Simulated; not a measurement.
Someone proposes this structure and relaxes it. [boron monoxide dimer]+ (intended: bonds O1–B2, B2–B3, B3–O4), every atom displaced at random, sigma 0.10 A.

```xyz
4

O     -2.0429     0.0279    -0.2471
B     -0.7853    -0.0184    -0.2390
B      0.8287    -0.0417     0.1976
O      1.9995     0.0322     0.2885
```
Charge +1, spin multiplicity 2.

Q: Where does a relaxation with r2SCAN0/def2-TZVP, unrestricted take it?

A: After 6 energy evaluations the energy has fallen by 16.05 kJ/mol and the intended bonds are there. The end point (D∞h): minimum.

Final geometry:
```xyz
4

O     -2.0232     0.0026    -0.3069
B     -0.8039     0.0006    -0.1212
B      0.8036    -0.0015     0.1227
O      2.0234    -0.0017     0.3054
```

This linear structure has bending modes that are not degenerate, as happens for one component of a Π or Δ state; one real determinant describes such a state only in part. <S²> is 0.86 against 0.75 for a pure state. The multiplicity was held at 2; other spin states were not compared, and one may lie lower. Bonds are judged by distance (1.2 times the sum of covalent radii, 1.32 for bridging hydrogen, 1.5 where pieces are held stiffly; atoms across a flat four-ring of two O, N, S or halogen bridges, and doubly bridged s-block atoms, are not joined).
